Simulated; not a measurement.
`CC(F)(F)[SeH]` + H₂O → `CC(O)(F)F` + H₂Se at 500 K and 1 bar (formal hydrolysis of a C–Se bond).

Isolated molecules relaxed with PBE0-D4/def2-TZVP; ΔE leaves out vibrations. CBS: MP2 limit from def2 TZ/QZ plus the TZ coupled-cluster correction, frozen cores. This one scheme is used for every species. For Se outer-core shells are correlated without core-valence functions, which leaves a few kJ/mol of doubt a bond. Scalar relativity is left out up to krypton. One conformer a species, not always the lowest.

```
        species  CCSD(T)/CBS energy (Eh)  H − E (kJ/mol)  S (J/(mol·K))
`CC(F)(F)[SeH]`              -2678.79339           192.3          389.9
            H₂O                -76.37941            73.2          206.3
    `CC(O)(F)F`               -353.28821           206.8          353.2
           H₂Se              -2401.89790            53.1          237.8
```

H − E and S are ideal-gas, rigid-rotor, harmonic terms from PBE0-D4/def2-TZVP, for one conformer and one mirror image of each species. 1 Eh = 2625.50 kJ/mol, R = 8.31446 J/(mol·K).

Problem. By hand: ΔE, ΔH, ΔS and ΔG.

Solution. ΔE = (-353.28821) + (-2401.89790) − (-2678.79339) − (-76.37941) = -0.01331 Eh = -34.9 kJ/mol. Δ(H − E) = 206.8 + 53.1 − 192.3 − 73.2 = -5.6, so ΔH = -40.5 kJ/mol. ΔS = 353.2 + 237.8 − 389.9 − 206.3 = -5.2 J/(mol·K). ΔG = -40.5 − 500 × (-5.2)/1000 = -37.9 kJ/mol.

Problem. By hand: the equilibrium constant, and the temperature at which ΔG would vanish if ΔH and ΔS stayed fixed.

Solution. log₁₀ K = −ΔG/(RT ln 10) = 4.0. ΔG = 0 at ΔH/ΔS = 7788 K, far beyond where these terms or the molecules hold.

The number of gas molecules stays the same, so ΔS is small and ΔH decides. A doubt of 5 kJ/mol in ΔE shifts log₁₀ K by 0.5 here. Other conformers and mirror images would add mixing entropy, several J/(mol·K) or more a flexible species. These are equilibria of isolated gas molecules and say nothing of rates. Largest T1 diagnostic: 0.011 (customary marks: 0.02 for closed shells, 0.045 for open ones).

Wall times of runs on species here (3 to 9 atoms): PBE0-D4/def2-TZVP relaxation (4 runs), 0.8 to 29 s each; PBE0-D4/def2-TZVP vibrational analysis (4 runs), 0.8 s to 2.6 min each. They ran on 2 to 4 threads of various AMD EPYC, Arm Neoverse and Intel Xeon processors (where recorded). Some hosts were shared with other jobs. The program was a development build.
